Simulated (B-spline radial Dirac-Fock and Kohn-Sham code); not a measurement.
# No⁹³⁺: scattering cross sections and density moments

System: No⁹³⁺, configuration [He] 2s2 2p5.

These are calculated numbers from a radial B-spline solver; the model is Dirac-Fock orbitals of the configuration average with a finite nucleus.

* Sum of ⟨r⟩: 0.3413 bohr
* Sum of ⟨r²⟩: 0.01829 bohr²
* Sum of ⟨1/r⟩: 531.35 per bohr
* Langevin diamagnetic susceptibility: -0.0145 × 10⁻⁶ cm³/mol
* Lamb shielding (α²/3)Σ⟨1/r⟩: 9432 ppm

Coherent scattering is the Thomson cross section weighted by f₀², without anomalous dispersion; incoherent scattering is Klein-Nishina weighted by S. The Lamb formula is the non-relativistic shielding expression. Electron correlation is left out. A dash stands where the photon energy is too low for the impulse approximation behind that column.

```
hν (keV)  coherent (b)  incoherent (b)  incoherent per electron (b)
       1         53.88               –                            –
       2         53.86               –                            –
       5         53.75               –                            –
 17.4793         52.32               –                            –
      20         51.85               –                            –
      30         49.50               –                            –
      50         43.09               –                            –
    1000        0.7877           1.731                        0.192
```
